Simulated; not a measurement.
Program: an electronic-structure code. Geometries: PBE0-D4/def2-TZVP. ΔE: electronic, gas phase. CCSD(T)/CBS adds triple-zeta CCSD(T) − MP2 to the extrapolated MP2 energy (def2 sets, frozen cores). This one scheme is used for every species. DFT in def2-TZVPP. Each species was taken in one conformer, which may not be the lowest.

Reaction (hydrogenolysis of the Si–O bond): `CCO[Si](C)(F)Cl` + H₂ → `C[SiH](F)Cl` + `CCO`

CCSD(T)/CBS gives +25.3 kcal/mol.

(1) Another level gave +26.5 kcal/mol. Which?
A. PBE0-D4/def2-TZVPP
B. HF/def2-TZVPP
C. MP2/def2-TZVPP
D. r2SCAN/def2-TZVPP

Largest T1 diagnostic among the species: 0.010.

Results:

(1) C. MP2/def2-TZVPP 26.5, PBE0-D4 23.6, HF/def2-TZVPP 21.8, r2SCAN 25.2 kcal/mol.

In def2-TZVPP, CCSD(T) changes the Hartree–Fock value by +3.2 kcal/mol (the triples alone add +0.9 kcal/mol) and MP2 changes it by +4.7 kcal/mol. The D4 term adds +4.0 kcal/mol with B3LYP and +2.3 kcal/mol with PBE0; it sums over pairs of atoms, weighted by their polarisabilities, and B3LYP, whose exchange is more repulsive, gets the larger term.

B3LYP here is the variant with VWN-RPA as its local correlation; programs differ in this.

CCSD(T)/CBS has its own doubt, a few kJ/mol and more with outer-core shells, so smaller differences from it don't rank the levels.

Wall times of runs on species here (2 to 15 atoms): PBE0-D4/def2-TZVPP single point (4 runs), 0.05 to 3.6 s each on 2 threads, plus one NVIDIA H100 GPU for one of the runs; PBE0-D4/def2-TZVP vibrational analysis (3 runs), 0.15 s to 1.7 min each on 2 threads. The processor was AMD EPYC 7R13 (where recorded). Some hosts and some GPUs were shared, and the program was a development build.
